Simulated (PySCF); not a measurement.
Input for PySCF:
```python
from pyscf import gto, scf
from pyscf.geomopt import geometric_solver

mol = gto.M(
    atom='''
C    -1.25750745    0.21023575    0.17699294
C     0.12935709   -0.50235810    0.01459700
N     1.20552113    0.12701671   -0.06637908
H    -2.04462940   -0.40105040    0.45964628
H    -1.10764107    1.10578605    0.65491747
H    -1.54143717    0.63837329   -0.87482554
H     0.05941009   -1.55858739   -0.32069348
H     1.25729910    1.10874605    0.36446262
H     2.13716609   -0.36430870    0.03353905
''',
    basis='sto-3g',
    spin=1,
    verbose=3,
)

def method(m):
    mf = scf.UHF(m)
    return mf

conv, mol_eq = geometric_solver.kernel(method(mol), maxsteps=100)
print('optimisation converged:', conv)
print(mol_eq.tostring(format='xyz'))
mf = method(mol_eq)
mf.kernel()
```

**Question.** Give the dipole moment at the level PySCF with HF/STO-3G.

**Answer.** 1.20 D

**Question.** What is the computed number of basis functions (HF/STO-3G)?

**Answer.** 21

**Question.** Predict the HOMO energy from HF/STO-3G.

**Answer.** -6.74 eV

**Question.** Estimate the total energy at the end of the optimisation that HF/STO-3G returns for this input.

**Answer.** -131.9861 Eh

These values belong to the state on which the SCF converged, which isn't shown to be the lowest.
